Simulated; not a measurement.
Values are calculated unless marked as measured or tabulated.
The nobelium ion No77+, configuration [Ar] 3d7. Level of theory: scalar-relativistic Kohn-Sham, exchange-only LDA, spin-polarised, spherical densities, point nucleus; open shells are filled with parallel spins first (spin-orbit coupling, left out, can overturn this in heavy ions) (a radial shooting solver on a logarithmic mesh with Libxc functionals).

Normalised radial functions P(r) = r R(r), r in bohr:

| r | 2p down |
|---|---|
| 0.000547 | 0.0229 |
| 0.0006788 | 0.0321 |
| 0.0008425 | 0.0450 |
| 0.001046 | 0.0630 |
| 0.001298 | 0.0882 |
| 0.001598 | 0.1217 |
| 0.001983 | 0.1697 |
| 0.002461 | 0.2362 |
| 0.003055 | 0.3276 |
| 0.003791 | 0.4523 |
| 0.004668 | 0.6135 |
| 0.005793 | 0.8351 |
| 0.00719 | 1.1244 |
| 0.008923 | 1.4925 |
| 0.01107 | 1.9449 |
| 0.01363 | 2.4550 |
| 0.01692 | 3.0370 |
| 0.021 | 3.6200 |
| 0.02607 | 4.1187 |
| 0.03209 | 4.4158 |
| 0.03983 | 4.4250 |
| 0.04943 | 4.0592 |
| 0.06135 | 3.3383 |
| 0.07614 | 2.3993 |
| 0.09375 | 1.4927 |
| 0.1164 | 0.7467 |
| 0.1444 | 0.2908 |
| 0.1792 | 0.0831 |
| 0.2224 | 0.0162 |
| 0.2739 | 0.0021 |
| 0.3399 | 0.0001 |
| 0.4218 | 0.0000 |

2p down: eigenvalue -29163 eV, 0 radial nodes, <r> = 0.0467 bohr, 90 % of the charge inside 0.0765 bohr.

Timing: the calculation behind this took 0.15 s on one thread (processor not recorded).
